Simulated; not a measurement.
Reactions of CH7FGeO2Si, SMILES `[OH][GeH2][CH2][SiH](O)F`.

Program: an electronic-structure code. Geometries: PBE0-D4/def2-TZVP. ΔE: electronic, gas phase. CBS: MP2 limit from def2 TZ/QZ plus the TZ coupled-cluster correction, frozen cores. This one scheme is used for every species. Functionals use def2-TZVPP. For Br, Ge outer-core shells are correlated without core-valence functions, which leaves a few kJ/mol of doubt a bond. Scalar relativity is left out up to krypton. Each species was taken in one conformer, which may not be the lowest.

```
                                                                                              reaction  ωB97M-V (eV)  CCSD(T)/CBS(def2) (eV)
                   `[OH][GeH2][CH2][SiH](O)F` + `O[SiH](O)O` → `[OH][GeH2][O][SiH](O)O` + `C[SiH](O)F`         -0.48                   -0.46
     `[OH][GeH2][CH2][SiH](O)F` + `O[SiH2]O[SiH](O)O` → `O[SiH2][O][GeH2][OH]` + `O[SiH](O)C[SiH](O)F`          0.66                    0.72
         `[OH][GeH2][CH2][SiH](O)F` + `[SiH3][SiH2]Br` → `O[SiH](F)[SiH2]Br` + `[OH][GeH2][CH2][SiH3]`          0.49                    0.47
`[OH][GeH2][CH2][SiH](O)F` + `C[SiH](O)N[SiH2]O` → `C[Si@H](O)N[Si@@H](O)F` + `O[SiH2][CH2][GeH2][OH]`         -0.03                   -0.03
                     `[OH][GeH2][CH2][SiH](O)F` + `C[SiH2]O` → `C[SiH](O)F` + `O[SiH2][CH2][GeH2][OH]`          0.03                    0.02
 `[OH][GeH2][CH2][SiH](O)F` + `C[O][Al]([OH])[Cl]` → `[OH][GeH2][CH2][SiH](O)Cl` + `C[O][Al]([OH])[F]`          0.36                    0.33
                                 `[OH][GeH2][CH2][SiH](O)F` + `NN` → `N[SiH](O)F` + `N[CH2][GeH2][OH]`         -1.24                   -1.30
                       `[OH][GeH2][CH2][SiH](O)F` + `BO[SiH3]` → `[OH][GeH2][O][SiH3]` + `BC[SiH](O)F`          0.86                    0.87
   `[OH][GeH2][CH2][SiH](O)F` + `O[SiH2]C[SiH](O)O` → `O[SiH](O)C[SiH](O)F` + `O[SiH2][CH2][GeH2][OH]`         -0.12                   -0.11
                                    `[OH][GeH2][CH2][SiH](O)F` + HBr → `[OH][GeH2][Br]` + `C[SiH](O)F`         -0.75                   -0.70
```

Largest T1 diagnostic: 0.013, for `BO[SiH3]`.

Wall-clock times of runs on species here (2 to 15 atoms): PBE0-D4/def2-TZVPP single point (26 runs), 0.5 to 16 s each on 2 to 4 threads, plus one NVIDIA H100 GPU for 9 of the runs; wB97M-V/def2-TZVPP single point (26 runs), 1.5 to 19 s each on 2 to 4 threads, plus one NVIDIA H100 GPU for 9 of the runs; CCSD(T)/def2-TZVPP single point (26 runs), 0.89 s to 4.4 min each on 2 to 4 threads, plus one NVIDIA H100 GPU for 12 of the runs; PBE0-D4/def2-TZVP vibrational analysis (14 runs), 3.5 s to 4 min each on 2 to 4 threads. They ran on various AMD EPYC, Arm Neoverse and Intel Xeon processors (where recorded). Some hosts and some GPUs were shared, and the program was a development build.
